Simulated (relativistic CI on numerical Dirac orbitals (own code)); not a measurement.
# Sensitivity of the levels of Bh LXXXVIII to α and to the nuclear radius

Computed by Dirac-Coulomb-Breit CI, separate exchange-only KLI orbitals for each configuration, derivatives by finite differences, unscaled Slater integrals, QED left out (own radial code, finite nucleus).

Configuration list (outside the closed core [Ne]): 3s²3p⁶3d², 3s²3p⁵3d³, 3s²3p⁴3d⁴, 3s3p⁶3d³, 3s3p⁵3d⁴, 3s²3p⁶3d4s, 3s²3p⁶3d4p, 3s²3p⁶4s². Levels of other configurations are missing.

With x = (α/α₀)² − 1 an excitation energy changes as ω = ω₀ + qx; K = 2q/ω₀ is the relative enhancement. Terms are leading LS components, so labels can repeat. The field-shift factor is F = δν/δ⟨r²⟩ for the transition from the lowest level.

Lowest level 3s²3p⁶3d² ³F2.

```tsv
Level	ω₀ (cm⁻¹)	q (cm⁻¹)	K	F (GHz/fm²)
3s²3p⁶3d² ³P0	330269	52740	0.319	15
3s²3p⁶3d² ³F3	3332045	3.535e+06	2.12	654
3s²3p⁶3d² ³P2	3466391	3.543e+06	2.04	650
3s²3p⁶3d² ¹G4	3504990	3.518e+06	2.01	658
3s²3p⁶3d² ³P1	3548593	3.575e+06	2.01	654
3s²3p⁵3d³ ³D°2	3711278	457400	0.246	468
3s²3p⁵3d³ ³P°1	3812685	487100	0.256	472
3s²3p⁵3d³ ³F°3	3832893	442000	0.231	475
3s²3p⁵3d³ ³P°0	3839004	485900	0.253	463
3s²3p⁶3d² ³F4	6763414	7.072e+06	2.09	1310
3s²3p⁶3d² ¹D2	6887673	7.101e+06	2.06	1310
3s²3p⁵3d³ ⁵F°3	6908507	3.967e+06	1.15	1130
3s²3p⁵3d³ ⁵G°4	6975970	3.949e+06	1.13	1140
```

At this charge energies of transitions that change n are usually good to better than 1 %, and those within a shell (Δn = 0) to a few per cent.
